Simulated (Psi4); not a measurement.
C3H7O, doublet, geometry from GFN2-xTB. Base run: Psi4 1.11 with CAM-B3LYP/3-21G.

Input for Psi4:
```
memory 2 GB

molecule {
0 2
C     1.30861165   -0.66808246    0.05267166
C    -0.00226890   -0.00591686   -0.17384347
C    -1.27029302   -0.62710254    0.29491680
O     0.06023236    1.37157344   -0.29096905
H     1.53836213   -0.77241003    1.12095110
H     1.31221258   -1.66639962   -0.38308611
H     2.09542902   -0.07348666   -0.40356032
H    -2.13152788   -0.19910151   -0.22168556
H    -1.42994138   -0.48737857    1.37424529
H    -1.24957241   -1.69737896    0.10318956
H    -0.83311926    1.73017914   -0.30477162
}

set {
  basis 3-21g
  reference uks
}

energy('cam-b3lyp')
print_variables()
```

Each row names what was changed in the base input (with any setting that the change needs).

| change | E (Eh) | SCF-reference dipole (D) | SCF-reference <S^2> | core-seconds (rough) |
|---|---|---|---|---|
| base | -192.52772 | 1.64 | 0.753 | 20 |
| functional = m06-2x | -192.52774 | 1.68 | 0.753 | 30 |
| functional = bp86 | -192.62639 | 1.53 | 0.752 | 10 |
| functional = wb97x | -192.57801 | 1.68 | 0.753 | 10 |
| functional = hf (with energy('scf')) | -191.42433 | 1.89 | 0.763 | 5 |
| functional = tpss | -192.65887 | 1.53 | 0.753 | 30 |
| functional = pbe0 | -192.40530 | 1.64 | 0.754 | 10 |
| functional = bhhlyp | -192.51289 | 1.71 | 0.755 | 20 |
| functional = pbe0-dh | -192.35918 | - | 0.756 | 10 |
| functional = x3lyp | -192.53919 | 1.59 | 0.753 | 10 |
| functional = wb97x-v | -192.56222 | 1.65 | 0.753 | 200 |
| functional = m11 | -192.37513 | 1.74 | 0.753 | 20 |
| functional = hse06 | -192.42205 | 1.63 | 0.754 | 20 |

Absolute energies of different levels of theory aren't comparable as measures of quality.

Open shells are given as the SCF converged; they aren't shown to be the lowest states, and a large step between rows can be another state.
